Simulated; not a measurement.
# Telling isomers of BH8NSi2 apart by their spectra

These gas-phase data were calculated for one isomer of BH8NSi2 at PBE0-D3(BJ)/def2-SVP (harmonic, unscaled wavenumbers; equilibrium rotational constants with average atomic masses):

* rotational constants: 7.624, 2.488, 1.96 GHz
* all wavenumbers above 1500 cm⁻¹: 3631, 2678, 2580, 2236, 2221, 2209, 2180, 2165

Candidates:

(1) `B[SiH2]N[SiH3]`, a singlet
(2) `N[SiH2]B[SiH3]`, a singlet
(3) `BN([SiH3])[SiH3]`, a singlet

Task: Which structure fits?

Result: Candidate (1). The band at 3631 cm⁻¹ lies where the N–H stretch is expected; (3) has no mode between 3250 and 3800 cm⁻¹. 1 mode lies between 3250 and 3800 cm⁻¹, one for each N–H bond, while (2) has 2.

The same quantities for all candidates:

```tsv
	rotational constants (GHz)	wavenumbers above 1500 cm⁻¹	E above the lowest, PBE0-D3(BJ)/def2-SVP (kcal/mol)
(1)	7.624, 2.488, 1.96	3631, 2678, 2580, 2236, 2221, 2209, 2180, 2165	36.8
(2)	7.725, 2.051, 1.689	3699, 3601, 2621, 2220, 2206, 2204, 2190, 2124, 1549	47.5
(3)	6.672, 3.035, 2.193	2635, 2543, 2271, 2255, 2252, 2240, 2234, 2232	0.0
```

Harmonic stretches to hydrogen usually lie a few per cent above observed fundamentals. Each candidate is one conformer. Programs: an electronic-structure code.

Timing: 6 timed runs behind this (inputs of 12 atoms) needed 49 s to 3.5 min of wall time each (median 2.2 min), on 2 threads of Intel Xeon at 2.7 GHz. Launch command: `dft run input.yaml --threads 2 --pin off --max-ram 4350MiB --events-out events.jsonl --progress --plain --runs-dir runs`. The hosts were shared, and the program was a development build.
